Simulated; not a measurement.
The numbers below are computed, except where a source is named.
Species: neutral flerovium. Configuration: [Rn] 5f14 6d9 7s2 7p3 (a chosen configuration; the ground configuration is not known).

Code: a radial shooting solver on a logarithmic mesh with Libxc functionals. Model: scalar-relativistic Kohn-Sham, RPBE, spin-polarised, spherical densities, finite nucleus; open shells are filled with parallel spins first (spin-orbit coupling, left out, can overturn this in heavy ions); Fermi nuclear charge, rms radius 6.1 fm (estimated from 0.836 A^(1/3) + 0.57 fm).

Energy parts (hartree):
total: -49231.7195
kinetic: 66232.7060
electron-nucleus: -132143.8692
Hartree: 17387.1454
exchange-correlation: -707.7017

Orbitals (lengths in bohr, moments of r in powers of bohr; r(max) is where P^2 peaks):
orbital	occ.	eigenvalue (hartree)	r(max)	<1/r>
1s up	1	-7417.395	0.005007	196.3
1s down	1	-7417.394	0.005007	196.3
2s up	1	-1523.942	0.03307	46.33
2s down	1	-1523.940	0.03307	46.34
2p up	3	-1129.531	0.03107	32.17
2p down	3	-1129.529	0.03107	32.17
3s up	1	-410.4243	0.09615	16.41
3s down	1	-410.4231	0.09615	16.41
3p up	3	-305.4909	0.1054	12.60
3p down	3	-305.4896	0.1054	12.60
3d up	5	-244.1844	0.08758	11.29
3d down	5	-244.1827	0.08758	11.29
4s up	1	-118.4596	0.2134	7.157
4s down	1	-118.4574	0.2134	7.157
4p up	3	-84.54017	0.2406	5.741
4p down	3	-84.53826	0.2406	5.741
4d up	5	-61.23446	0.2436	5.123
4d down	5	-61.23226	0.2436	5.123
4f up	7	-39.93051	0.2049	4.755
4f down	7	-39.92839	0.2049	4.755
5s up	1	-31.43108	0.4243	3.396
5s down	1	-31.42641	0.4243	3.396
5p up	3	-20.09922	0.4888	2.750
5p down	3	-20.09520	0.4889	2.749
5d up	5	-11.55461	0.5369	2.352
5d down	5	-11.55046	0.5370	2.352
6s up	1	-6.12575	0.8346	1.562
6s down	1	-6.11189	0.8341	1.564
5f up	7	-3.77707	0.5881	1.925
5f down	7	-3.77046	0.5880	1.927
6p up	3	-3.00098	1.015	1.199
6p down	3	-2.97893	1.014	1.201
6d up	5	-0.75894	1.286	0.8522
6d down	4	-0.72306	1.282	0.8606
7s up	1	-0.66380	1.864	0.6048
7s down	1	-0.60564	1.844	0.6139
7p up	3	-0.17406	2.706	0.3826
7p down	0	-0.10782	2.724	0.3734

The highest occupied level is 7p up at -4.736 eV. The spin density at the nucleus is -173.6 e/bohr^3 (1s -4.9, 2s -3.3, 3s 3.6, 4s 3.8, 5s 1.3, 6s -52.2, 7s -121.9).

Run time: the calculation behind this needed 0.39 s on one thread (processor not recorded).
